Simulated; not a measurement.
No I, 102 electrons, occupied as [Hg] 5f14 6p5 7s2 7p1 (not the ground configuration). Calculated with a radial shooting solver on a logarithmic mesh with Libxc functionals: scalar-relativistic Kohn-Sham, r2SCAN, spin-polarised, spherical densities, finite nucleus; open shells are filled with parallel spins first (spin-orbit coupling, left out, can overturn this in heavy ions); meta-GGA in the generalised Kohn-Sham scheme; Fermi nuclear charge, rms radius 5.9 fm (estimated from 0.836 A^(1/3) + 0.57 fm).

Radial electron density D(r) = 4 pi r^2 rho(r):

```
   r/bohr * D(r) (the largest magnitude, 207, reaches the edge; | marks zero)
 0.001843 |                   *
  0.00218 |                      *
 0.002579 |                         *
 0.003051 |                             *
 0.003581 |                                *
 0.004236 |                                   *
 0.005011 |                                      *
  0.00588 |                                       *
 0.006956 |                                        *
 0.008228 |                                       *
 0.009656 |                                      *
  0.01142 |                                    *
  0.01351 |                                  *
  0.01586 |                                  *
  0.01876 |                                     *
  0.02219 |                                         *
  0.02604 |                                               *
   0.0308 |                                                    *
  0.03644 |                                                      *
  0.04276 |                                                    *
  0.05058 |                                               *
  0.05983 |                                           *
  0.07021 |                                           *
  0.08306 |                                                *
  0.09825 |                                                     *
   0.1162 |                                                   *
   0.1364 |                                           *
   0.1613 |                                    *
   0.1909 |                                   *
    0.224 |                                      *
   0.2649 |                                       *
   0.3134 |                               *
   0.3678 |                     *
   0.4351 |               *
   0.5147 |              *
    0.604 |              *
   0.7145 |            *
   0.8452 |         *
   0.9918 |      *
    1.173 |    *
    1.388 |   *
    1.629 | *
    1.927 |*
    2.279 |*
    2.675 *
    3.164 *
    3.743 *
    4.427 *
    5.195 *
    6.146 *
     7.27 *
    8.532 *
    10.09 *
    11.94 *
    14.01 *
```

D(r) has 5 maxima, at r = 0.00685, 0.0361, 0.103, 0.249, 0.571 bohr, and minima at 0.0145, 0.0643, 0.179, 0.498 bohr, inside which lie 1.80, 10.72, 30.33, 63.27 electrons.

Timing: the run behind this needed 0.48 s (wall time) on one thread (processor not recorded).
